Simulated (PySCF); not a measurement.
An unknown is described by computed data only.

Formula: C2H12N2OSi3.

| Quantity | Value |
| --- | --- |
| NMR, other nuclei | isotropic shieldings of nuclei other than C and H, by class: 117 (1 N), 259 (1 N), -178 (1 O), 390 (1 Si), 421 (1 Si), 467 (1 Si) ppm [GIAO PBE0/pcSseg-1] |
| 13C NMR | chemical shifts (computed TMS as zero) by class: 197.1 (1 C), 34.0 (1 C) ppm [GIAO PBE0/pcSseg-1] |
| 1H NMR | chemical shifts (computed TMS as zero) by class: 5.47 (1 H), 4.43 (3 H), 3.60 (3 H), 3.39 (3 H), 0.17 (2 H) ppm [GIAO PBE0/pcSseg-1] |
| Dipole | 3.70 D [PBE0/pcSseg-1] |
| Rotational structure | rotational constants A, B, C: 1.924, 0.656, 0.650 GHz [GFN2-xTB] |

Electronic properties: PySCF, gas phase, density fitting. Levels stand in brackets. One conformer (not necessarily the lowest) at the GFN2-xTB geometry, without solvent, vibrations or thermal averaging. GFN2-xTB frequencies show an imaginary mode (31i cm⁻¹), so this geometry is no minimum at that level. NMR classes are plain means over equivalent atoms (diastereotopic ones count apart unless rotation or inversion swaps them), as if these changed places fast.

Task: Give a SMILES that accounts for the data.

Result: Numbering: `[CH3:1][N:2]([SiH3:3])[C:4](=[O:5])[Si@H:6]([NH2:7])[SiH3:8]`. Its formula, C2H12N2OSi3, gives 1 degree of unsaturation: 0 rings and 1 π bond in the structure found. 2 carbons fall into 2 classes; from least to most shielded: carbonyl carbon [C4] (197.1 ppm), N-methyl carbon [C1] (34.0 ppm). Hydrogen classes from least to most shielded: 1 H on an SiH silicon, Si6 (5.47 ppm), 3 H on an SiH3 silicon, Si3 (4.43 ppm, a mean of values up to 0.6 ppm apart in this geometry), 3 H on an SiH3 silicon, Si8 (3.60 ppm), 3 H on an N-methyl carbon, C1 (3.39 ppm), 2 H on a silicon-bound nitrogen, N7 (0.17 ppm). The other shieldings belong to: 117 ppm, nitrogen bound to a carbonyl carbon [N2]; 259 ppm, silicon-bound nitrogen [N7]; -178 ppm, carbonyl oxygen [O5]; 390 ppm, SiH silicon [Si6]; 421 ppm, SiH3 silicon [Si3]; 467 ppm, SiH3 silicon [Si8]. The optimised geometry has point group C1 and is an asymmetric top. Structure: `N[Si@H]([SiH3])C(N([SiH3])C)=O`. Computed isomers that give other values at the same levels: `CN1C[Si@](N)(O[SiH3])[SiH2]1` (13C chemical shifts (computed TMS as zero) by class: 63.6 (1 C), 41.7 (1 C) ppm); `NC(=O)[SiH2]N([SiH3])C[SiH3]` (13C chemical shifts (computed TMS as zero) by class: 186.0 (1 C), 33.2 (1 C) ppm); `CN[Si@H]1N[SiH2]C[SiH2]O1` (13C chemical shifts (computed TMS as zero) by class: 27.5 (1 C), -3.6 (1 C) ppm). The assignments are read from this structure; whether some other isomer fits the data as well wasn't checked. The mirror image fits equally.

The values belong to the conformer `[CH3:1][N:2]([SiH3:3])[C:4](=[O:5])[Si@H:6]([NH2:7])[SiH3:8]`: C1–N2–C4–O5 179°, N2–C4–Si6–N7 52°, H–N7–Si6–C4 49°, H–N7–Si6–C4 -174°.

Time and hardware: 4 timed runs behind this (PBE0/pcSseg-1 NMR shielding; inputs of 20 atoms) needed 53 s to 2.6 min of wall time each, on one thread of various Arm Neoverse and Intel Xeon processors. The hosts were shared with other jobs.
